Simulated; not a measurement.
Kinetic energies: the exact non-interacting value of the Kohn-Sham orbitals and orbital-free approximations, as 100 (|E| - |E exact|)/|E exact|, negative where the magnitude is too small. Species: Cn [Rn] 5f14 6d10 7s2; Fr+ [Rn]; As [Ar] 3d10 4s2 4p3. All-electron calculation, non-relativistic Kohn-Sham, r2SCAN, spin-polarised, spherical densities, point nucleus; meta-GGA in the generalised Kohn-Sham scheme. Program: a radial shooting solver on a logarithmic mesh with Libxc functionals. Every spin shell is full or empty, so the densities are truly spherical. Functionals are evaluated on that one density, not self-consistently.

| functional | Cn | Fr+ | As |
|---|---|---|---|
| exact (hartree) | 40936.9 | 22475.4 | 2234.47 |
| Thomas-Fermi | -4.13 | -4.47 | -6.07 |
| TF + vW | +27.48 | +29.95 | +41.71 |
| LC94 | +0.05 | +0.05 | 0.00 |
| revAPBEK | +0.17 | +0.20 | +0.31 |
| Perdew 92 | -0.61 | -0.64 | -0.75 |
| Thakkar | -0.86 | -0.78 | -0.48 |
| Pearson | -0.73 | -0.79 | -1.14 |
| Ernzerhof | -0.44 | -0.45 | -0.40 |

Run times: 3 timed runs behind this needed 0.27 to 0.53 s of wall time each, on one thread (processor not recorded).
